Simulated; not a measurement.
Results of a calculation; reference values are marked as such.
Np0.25-, 93.25 electrons, occupied as [Rn] 5f3.75 6d1.5 7s2 (fractional occupations, a model configuration). Level of theory: Dirac Kohn-Sham, BLYP, spin-unpolarised, spherical densities, point nucleus; open shells are shared between the two j in proportion to 2j + 1 (a radial shooting solver on a logarithmic mesh with Libxc functionals). Some entries of the table are withheld. Estimate them.

| orbital | occ. | eigenvalue (eV) | <r> (bohr) |
|---|---|---|---|
| 1s1/2 | 2 | -118948.1 | 0.01342 |
| 2s1/2 | 2 | -22305.38 | (1) |
| 2p1/2 | 2 | -21509.80 | 0.04493 |
| 2p3/2 | 4 | -17466.68 | 0.05531 |
| 3s1/2 | 2 | -5650.365 | 0.1447 |
| 3p1/2 | 2 | -5290.046 | 0.1359 |
| 3p3/2 | 4 | -4355.746 | 0.1546 |
| 3d3/2 | 4 | (2) | 0.1332 |
| 3d5/2 | 6 | (3) | 0.1387 |
| 4s1/2 | 2 | -1449.151 | 0.3143 |
| 4p1/2 | 2 | -1286.564 | 0.3125 |
| 4p3/2 | 4 | -1041.619 | 0.3494 |
| 4d3/2 | 4 | -784.1725 | 0.3457 |
| 4d5/2 | 6 | -739.3141 | 0.3566 |
| 4f5/2 | 6 | -400.7902 | 0.3448 |
| 4f7/2 | 8 | -388.9904 | 0.3502 |
| 5s1/2 | 2 | -323.8208 | (4) |
| 5p1/2 | 2 | -260.2410 | (5) |
| 5p3/2 | 4 | -201.3841 | (6) |
| 5d3/2 | 4 | -108.5792 | 0.8459 |
| 5d5/2 | 6 | -99.8199 | 0.8738 |
| 6s1/2 | 2 | -48.6400 | 1.435 |
| 6p1/2 | 2 | -30.0886 | 1.605 |
| 6p3/2 | 4 | -20.3853 | 1.850 |
| 5f5/2 | 1.60714 | (7) | 1.378 |
| 7s1/2 | 2 | -3.0219 | (8) |
| 5f7/2 | 2.14286 | (9) | 1.427 |
| 6d3/2 | 0.6 | -1.2617 | 3.187 |
| 6d5/2 | 0.9 | -0.7574 | 3.492 |

Answer. 
(1) 2s1/2 <r> (bohr): 0.05554
(2) 3d3/2 eigenvalue (eV): -3790.052
(3) 3d5/2 eigenvalue (eV): -3601.769
(4) 5s1/2 <r> (bohr): 0.6531
(5) 5p1/2 <r> (bohr): 0.6787
(6) 5p3/2 <r> (bohr): 0.7578
(7) 5f5/2 eigenvalue (eV): -3.6815
(8) 7s1/2 <r> (bohr): 4.078
(9) 5f7/2 eigenvalue (eV): -2.7002

Time and hardware: the calculation behind this took 0.22 s of wall time on one thread (processor not recorded).
